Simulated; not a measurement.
Results of a calculation; reference values are marked as such.
Task: Es64+, 35 electrons, occupied as [Ar] 3d10 4s2 4p5. Level of theory: Dirac Kohn-Sham, PBEsol, spin-unpolarised, spherical densities, point nucleus; open shells are shared between the two j in proportion to 2j + 1; speed of light set to 171.295 atomic units (1.25 times the physical value, a model run) (a radial shooting solver on a logarithmic mesh with Libxc functionals). Some entries of the table are withheld. Estimate them.

orbital     occ.  eigenvalue (eV)  <r> (bohr)
1s1/2          2              (1)     0.01342
2s1/2          2        -27857.26     0.05545
2p1/2          2        -27101.89     0.04546
2p3/2          4        -24084.15     0.05216
3s1/2          2        -9918.871      0.1394
3p1/2          2        -9576.918      0.1309
3p3/2          4        -8845.088      0.1420
3d3/2          4        -8293.770      0.1219
3d5/2          6        -8125.672      0.1253
4s1/2          2        -4875.963         (2)
4p1/2    1.66667        -4721.386      0.2679
4p3/2    3.33333        -4466.292      0.2835

Result: 
(1) 1s1/2 eigenvalue (eV): -133120.5
(2) 4s1/2 <r> (bohr): 0.2733

Timing: the calculation behind this took 0.1 s of wall time on one thread (processor not recorded).
